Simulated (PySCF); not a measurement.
C3H11B2Cl2N.
Numbering: `[BH3-:1][N+:2]([CH3:3])([CH3:4])[CH2:5][B:6]([Cl:7])[Cl:8]` (hydrogens: H9, H10, H11 on B1; H12, H13, H14 on C3; H15, H16, H17 on C4; H18, H19 on C5)

Geometry (PBE0-D3(BJ)/def2-SVP, Å), atoms numbered from 1 in this order:
```
atom  x, y, z in Å
B1    -0.379    1.193   -0.655
N2    -0.382   -0.273   -0.033
C3    -1.188   -1.206   -0.836
C4    -0.873   -0.265    1.360
C5     1.086   -0.563   -0.088
B6     1.757    0.891    0.115
Cl7    2.117    1.376    1.839
Cl8    3.041    1.350   -1.065
H9    -0.217    1.138   -1.852
H10   -1.277    1.893   -0.235
H11    0.691    1.764   -0.158
H12   -1.123   -2.218   -0.411
H13   -0.815   -1.209   -1.867
H14   -2.235   -0.874   -0.835
H15   -0.801   -1.279    1.783
H16   -0.260    0.421    1.957
H17   -1.917    0.072    1.367
H18    1.310   -0.935   -1.096
H19    1.361   -1.336    0.646
```

The closed-shell ground state was solved at several levels (PySCF, density fitting, gas phase, non-relativistic).

| level | basis functions | HOMO (eV) | LUMO (eV) | gap (eV) | dipole (D) |
| --- | --- | --- | --- | --- | --- |
| PBE0/pcSseg-1 | 205 | -8.08 | -0.10 | 7.98 | 6.83 |
| CAM-B3LYP/pcSseg-1 | 205 | -9.43 | 1.01 | 10.44 | 6.87 |

Task: What might wB97X-D/def2-SVPD (262 basis functions) give for the same quantities?

Result: HOMO -9.95 eV, LUMO 1.50 eV, gap 11.45 eV, dipole 6.73 D.

Task: Over all these levels, which gives the widest orbital gap and which the narrowest?

Result: wB97X-D/def2-SVPD (range-separated hybrid) has the widest, 11.45 eV, and PBE0/pcSseg-1 (global hybrid, 25 % exact exchange) the narrowest, 7.98 eV. Functional and basis both differ between the two, so the spread mixes both effects.

Task: How far do the dipole and the HOMO energy spread over the levels?

Result: The dipole runs from 6.73 to 6.87 D (mean 6.81 D) and the HOMO from -9.95 to -8.08 eV.

One conformer stands for the species.

Wall time of the runs with 19 atoms in the input: CAM-B3LYP/pcSseg-1 NMR shielding, 1.9 min; PBE0/pcSseg-1 NMR shielding, 2 min; TDDFT wB97X-D/def2-SVPD, 17 min. They ran on one thread of Intel Xeon at 2.5 GHz. The times give a sense of scale, and aren't a controlled comparison. The hosts were shared with other jobs, which can slow a run.
